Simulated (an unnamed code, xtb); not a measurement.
Species: SnCl2, charge 0, multiplicity 1. SMILES: [Cl][Sn][Cl]

Atoms: Sn1, Cl2, Cl3. Bonds: Sn1-Cl2, Sn1-Cl3.

Optimised bond lengths (Å) and angles (degrees) at several levels: GFN1-xTB with xtb; GFN2-xTB with xtb; SVWN5/def2-TZVP with the unnamed code; B3LYP-D3(BJ)/def2-TZVP with the unnamed code; wB97X-V/def2-TZVP with the unnamed code.

| coordinate | GFN1-xTB | GFN2-xTB | SVWN5/def2-TZVP | B3LYP-D3(BJ)/def2-TZVP | wB97X-V/def2-TZVP |
|---|---|---|---|---|---|
| Sn1-Cl2 | 2.382 | 2.378 | 2.350 | 2.388 | 2.354 |
| Cl2-Sn1-Cl3 | 100.6 | 99.5 | 98.2 | 98.8 | 97.9 |
